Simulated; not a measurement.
Task: Coulomb parameter of the 4f shell of the terbium ion Tb+ in the model configuration [Xe] 4f7.5 6s1 6p1.5, as a second difference U = [E(n + 1) + E(n - 1) - 2 E(n)] / (1)^2 with all orbitals relaxed. "Bare": the charge of the atom changes with n. "Screened": the 6p shell takes up the change at fixed total charge, which measures U(4f,4f) + U(6p,6p) - 2 U(4f,6p). Method: Dirac Kohn-Sham, PBE, spin-unpolarised, spherical densities, finite nucleus; open shells are shared between the two j in proportion to 2j + 1; Fermi nuclear charge, rms radius 5.06 fm; computed with a radial shooting solver on a logarithmic mesh with Libxc functionals. Estimate both.

Result: U(bare) = 17.155 eV, U(screened by 6p) = 9.529 eV, against the Slater integral F0(4f,4f) = 31.114 eV with frozen orbitals.

Time and hardware: 5 timed runs behind this took 0.12 to 0.16 s of wall time each (median 0.13 s), on one thread (processor not recorded).
